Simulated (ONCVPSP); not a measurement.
## rubidium: ONCV pseudisation with PBE, scalar-relativistic reference atom.

The input file (ONCVPSP 4.0.1):

```
# ATOM AND REFERENCE CONFIGURATION
# atsym  z   nc   nv     iexc    psfile
  Rb 37.00    8    1        4      upf
#
#   n    l    f
    1    0    2.00
    2    0    2.00
    2    1    6.00
    3    0    2.00
    3    1    6.00
    3    2   10.00
    4    0    2.00
    4    1    6.00
    5    0    1.00
#
# PSEUDOPOTENTIAL AND OPTIMIZATION
# lmax
    2
#
#   l,   rc,      ep,       ncon, nbas, qcut
    0    3.10    0.00    4    9    2.00
    1    2.85    0.17    4    7    3.50
    2    3.20    0.34    3    7    3.30
#
# LOCAL POTENTIAL
# lloc, lpopt,  rc(5),   dvloc0
    4    5    2.10    0.00
#
# VANDERBILT-KLEINMAN-BYLANDER PROJECTORs
# l, nproj, debl
    0    2    2.50
    1    2    2.10
    2    2    0.50
#
# MODEL CORE CHARGE
# icmod, fcfact, rcfact
    0    0.00    0.00
#
# LOG DERIVATIVE ANALYSIS
# epsh1, epsh2, depsh
   -2.00    5.00    0.02
#
# OUTPUT GRID
# rlmax, drl
    6.00    0.01
#
# TEST CONFIGURATIONS
# ncnf
    2
# nvcnf
#   n    l    f
    1
    5    0    0.50
#
    2
    5    0    0.00
    5    1    1.00
#
```

Command:

```bash
oncvpsp.x < Rb.dat > Rb.out
```

The program printed (shortened: citation, most of the input echo, consistency checks and plot data are left out):

```
ONCVPSP  (Optimized Norm-Conservinng Vanderbilt PSeudopotential)
scalar-relativistic version 4.0.1

#   n    l    f        energy (Ha)
    1    0    2.00    -5.5248264E+02
    2    0    2.00    -7.3801351E+01
    2    1    6.00    -6.5422763E+01
    3    0    2.00    -1.0951336E+01
    3    1    6.00    -8.2640281E+00
    3    2   10.00    -3.8205859E+00
    4    0    2.00    -1.1720689E+00
    4    1    6.00    -5.8667428E-01
    5    0    1.00    -8.2006474E-02

Reference configufation results
  iterations    26
  all-electron total energy (Ha)   -2.98119643D+03

Begin loop to  construct optimized pseudo wave functions
and semi-local pseudopoentials for all angular momenta

   Wellstate for l =  0  n =  8
     eigenvalue =   2.4180
     asymptotic potential =   2.9180
     half-point radius =  5.7740

Calculating optimized projector #   1

 for l=   0

    Fraction of norm inside rc  0.112035
    Optimizing pswf for qcut=   2.01 a_B^-1,  ecut=   2.01 Ha

optimize: ERROR ps0norm > uunorm, code will stop
```

The run stopped because the continuity conditions at rc already need more norm inside rc than the all-electron wave has, so norm conservation cannot be met.

The run took about 0.46 s on one core of a shared server CPU.
